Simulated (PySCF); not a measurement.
The metal is changed in MF3. All species are isolated molecules in the gas phase. Multiplicities are imposed; where one is given, others were not computed.

All values below come from B3LYP-D3(BJ)/def2-TZVP // TPSS-D3(BJ)/def2-SVP (PySCF 2.14.0). B3LYP has the VWN-RPA correlation part, as in Gaussian. 

```
species                                           spin population on the central atom (Mulliken)
------------------------------------------------  ----------------------------------------------
M = Fe, multiplicity 4                                                                      2.73
M = Fe, multiplicity 6 ([Fe(F)3] (lower sextet))                                            4.22
M = Zr, multiplicity 2 ([Zr(F)3])                                                              ?
M = Pd, multiplicity 2 ([Pd(F)3])                                                           0.64
M = Hf, multiplicity 2                                                                      1.03
M = Pt, multiplicity 2 ([Pt(F)3])                                                           0.70
```

Q: Complete the blanks.

A: 
- M = Zr, multiplicity 2 ([Zr(F)3]), spin population on the central atom (Mulliken): 1.02
